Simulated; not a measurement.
CH8N2Si2 can be A, `C=N[SiH](N)[SiH3]`, or B, `N=C[SiH2][SiH2]N`.

Gas-phase electronic energies from the program, PBE0-D4/def2-TZVP geometries. CBS: MP2 limit from def2 TZ/QZ plus the TZ coupled-cluster correction, frozen cores. Functionals use def2-TZVPP. B3LYP here is the variant with VWN-RPA as its local correlation; programs differ in this. Each species was taken in one conformer, which may not be the lowest.

A:

```xyz
13

C    -1.2005   -0.0371    2.1549
N    -0.1888    0.2082    1.4494
Si    0.0897   -0.5000   -0.1291
N     1.6216   -1.2473   -0.2888
Si   -0.0538    1.2715   -1.6530
H    -1.3359    0.4531    3.1267
H    -2.0006   -0.7391    1.8648
H    -0.9328   -1.5619   -0.3861
H     2.4617   -0.6917   -0.2757
H     1.7830   -2.1568    0.1136
H     1.1439    2.1497   -1.5359
H    -0.1207    0.7578   -3.0484
H    -1.2668    2.0937   -1.3923
```

B:

```xyz
13

N    -1.8512   -0.3096    0.5908
C    -1.3018    0.7060    1.1229
Si    0.4822    1.1671    0.6586
Si    1.4003   -0.5859   -0.5963
N     0.1748   -1.0747   -1.6947
H    -2.8103   -0.4389    0.9193
H    -1.8438    1.3341    1.8468
H     1.2193    1.4301    1.9283
H     0.4173    2.4600   -0.0811
H     2.5922   -0.1203   -1.3587
H     1.8999   -1.6215    0.3632
H    -0.7458   -1.1882   -1.2900
H     0.3670   -1.7582   -2.4091
```

**Question.** Which is lower in electronic energy at CCSD(T)/CBS, and by how much? (An estimate is asked.)

**Answer.** Computed: A, by 11.8 kcal/mol.

**Question.** Give E(B) − E(A) in kcal/mol with MP2/def2-TZVPP, B3LYP, CCSD(T)/def2-TZVPP, PBE0-D4, r2SCAN-D4, HF/def2-TZVPP, B2PLYP. (Estimate.)

**Answer.** The program gave: MP2/def2-TZVPP 12.8, B3LYP 12.7, CCSD(T)/def2-TZVPP 11.8, PBE0-D4 11.3, r2SCAN-D4 12.3, HF/def2-TZVPP 14.9, B2PLYP 12.8. None reverses the order clearly.

Largest T1 diagnostic: 0.013.

In def2-TZVPP, CCSD(T) changes the Hartree–Fock value by −3.2 kcal/mol (the triples alone add −0.4 kcal/mol) and MP2 changes it by −2.1 kcal/mol.

Wall-clock times of runs on species here (13 atoms): PBE0-D4/def2-TZVPP single point (2 runs), 3.9 to 4.2 s each; r2SCAN-D4/def2-TZVPP single point (2 runs), 5.5 to 6 s each; PBE0-D4/def2-TZVP relaxation (2 runs), 45 to 46 s each; CCSD(T)/def2-TZVPP single point (2 runs), 3.9 to 4.3 min each. They ran on 4 threads of Arm Neoverse V1. The hosts were shared with other jobs. The program was a development build.
